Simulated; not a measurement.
A set of 12 reactions (redistribution), with CCSD(T)/CBS values in kJ/mol:

| reaction | ΔE |
| --- | --- |
| `[CH3][Ti]([CH3])([CH3])[CH3]` + `CC1=CC(C)=[O+][B-](Cl)(Cl)O1` → `CC1=CC(C)=[O+][Ti-]([CH3])([CH3])([CH3])[O]1` + `CB(Cl)Cl` | -85.0 |
| `C[O][Sn]([OH])([F])[Cl]` + `B[SiH2][SiH3]` → `C[O][SnH]([F])[Cl]` + `B[SiH](O)[SiH3]` | -54.7 |
| `NB(N)F` + `C#C[SiH2]CC` → `CCB(N)N` + `C#C[SiH2]F` | 2.5 |
| `N[SiH](F)CO` + `N[SiH2]C[SiH](N)F` → `N[Si@H](F)C[Si@@H](N)F` + `N[SiH2]CO` | -3.2 |
| `Cl[SiH2][NH][GeH2][Cl]` + `C[SiH](F)N=C=O` → `Cl[SiH2][NH][GeH3]` + `C[Si](F)(Cl)N=C=O` | -24.9 |
| `C[N](C)[SnH]([OH])[F]` + `BCCl` → `[OH][SnH]([F])[CH2]Cl` + `BN(C)C` | -137.4 |
| `C[SiH2]B(C)C` + `[CH3][GeH2][CH3]` → `CB(C)C` + `C[SiH2][GeH2][CH3]` | -54.8 |
| `CO[SiH](N)Cl` + `C[O][Ge][O]C` → `CO[SiH](Cl)OC` + `C[O][Ge][NH2]` | -17.8 |
| `[SH][AlH][SH]` + `B[SiH](O)[SiH3]` → `[OH][Al]([SH])[SH]` + `B[SiH2][SiH3]` | -60.5 |
| `[CH3][Zn][Se]C(F)(F)F` + `OB(O)F` → `OB(O)[Se]C(F)(F)F` + `[CH3][Zn][F]` | 115.9 |
| `[F][Zn][GaH2]` + `F[CH2][GaH][F]` → `F[CH2][Zn][F]` + `[F][GaH][GaH2]` | 26.7 |
| `C[Si](N)(O)F` + `P[SiH2][SeH]` → `C[Si](N)(F)P` + `O[SiH2][SeH]` | 24.3 |

Calculated with an electronic-structure code (gas phase, PBE0-D4/def2-TZVP geometries, no zero-point term in ΔE). CCSD(T)/CBS adds triple-zeta CCSD(T) − MP2 to the extrapolated MP2 energy (def2 sets, frozen cores). This one scheme is used for every species. DFT in def2-TZVPP. B3LYP here is the variant with VWN-RPA as its local correlation; programs differ in this. Elements past krypton have def2 core potentials. For Ga, Ge, Se, Sn, Ti outer-core shells are correlated without core-valence functions, which leaves a few kJ/mol of doubt a bond. Scalar relativity is left out up to krypton. Each species was taken in one conformer, which may not be the lowest.

Q: Give the mean, mean absolute and largest difference (level minus CCSD(T)/CBS, kJ/mol) for: r2SCAN-D4, B3LYP-D4, B2PLYP, PBE, r2SCAN, PBE0, B3LYP, HF/def2-TZVPP, MP2/def2-TZVPP, SCS-MP2/def2-TZVPP, CCSD/def2-TZVPP, CCSD(T)/def2-TZVPP, HF/def2-QZVPP, MP2/CBS(def2). (Estimate.)

A: the program gave:
| level | mean | mean absolute | largest |
| --- | --- | --- | --- |
| r2SCAN-D4 | -0.5 | 3.3 | 9.1 |
| B3LYP-D4 | 0.4 | 3.7 | 11.7 |
| B2PLYP | 0.0 | 2.1 | 4.2 |
| PBE | -0.5 | 5.4 | -9.4 |
| r2SCAN | -0.4 | 3.2 | 9.1 |
| PBE0 | 1.5 | 4.6 | 16.5 |
| B3LYP | 0.5 | 3.6 | 7.0 |
| HF/def2-TZVPP | 5.8 | 9.1 | 32.2 |
| MP2/def2-TZVPP | -0.7 | 1.9 | -3.9 |
| SCS-MP2/def2-TZVPP | 0.0 | 1.6 | 4.3 |
| CCSD/def2-TZVPP | 0.6 | 2.0 | 4.4 |
| CCSD(T)/def2-TZVPP | -0.2 | 1.6 | -3.7 |
| HF/def2-QZVPP | 5.4 | 8.7 | 28.2 |
| MP2/CBS(def2) | -0.5 | 1.5 | 5.2 |

The largest T1 diagnostic in the set is 0.020, for `CC1=CC(C)=[O+][Ti-]([CH3])([CH3])([CH3])[O]1` (customary mark 0.02).

CCSD(T)/CBS is a level of theory with its own doubt, and the functionals carry their triple-zeta basis error, so these figures describe this set and don't rank the functionals.

Wall times of runs on species here (5 to 27 atoms): PBE0-D4/def2-TZVPP single point (46 runs), 0.75 to 37 s each on 2 to 11 threads, plus one NVIDIA H100 GPU for 12 of the runs; B3LYP-D4/def2-TZVPP single point (46 runs), 1.1 to 33 s each on 2 to 11 threads, plus one NVIDIA H100 GPU for 12 of the runs; CCSD(T)/def2-QZVPP single point (3 runs), 8.5 to 27 s each on one NVIDIA H100 GPU, with 2 threads; MP2/def2-QZVPP single point (39 runs), 4.3 to 55 s each on 2 to 11 threads, plus one NVIDIA H100 GPU for 12 of the runs; CCSD(T)/def2-TZVPP single point (42 runs), 4 s to 16 min each on 2 to 11 threads, plus one NVIDIA H100 GPU for 13 of the runs; PBE0-D4/def2-TZVP vibrational analysis (32 runs), 15 s to 5 min each on 2 to 4 threads, plus one NVIDIA H100 GPU for 2 of the runs. They ran on various AMD EPYC, Arm Neoverse and Intel Xeon processors (where recorded). Some hosts and some GPUs were shared with other jobs. The program was a development build.
